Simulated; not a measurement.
Cr, 24 electrons, occupied as [Ar] 3d5.5 4s0.5 (fractional occupations, a model configuration). Calculated with a radial shooting solver on a logarithmic mesh with Libxc functionals: Dirac Kohn-Sham, PBE, spin-unpolarised, spherical densities, finite nucleus; open shells fill j = l - 1/2 first; Fermi nuclear charge, rms radius 3.6452 fm.

Spin-orbit splittings of the eigenvalues, e(l+1/2) - e(l-1/2), with zeta = 2 splitting/(2l+1) and mean radii in bohr:

shell,occ.,splitting (eV),zeta (eV),<r> j=l-1/2,<r> j=l+1/2
2p,6,8.650,5.767,0.2579,0.2607
3p,6,1.011,0.6737,0.9631,0.9723
3d,5.5,0.07169,0.02868,1.637,1.655
4p,0,0.02103,0.01402,5.550,5.607

Time and hardware: the run behind this needed 0.15 s of wall time on one thread (processor not recorded).
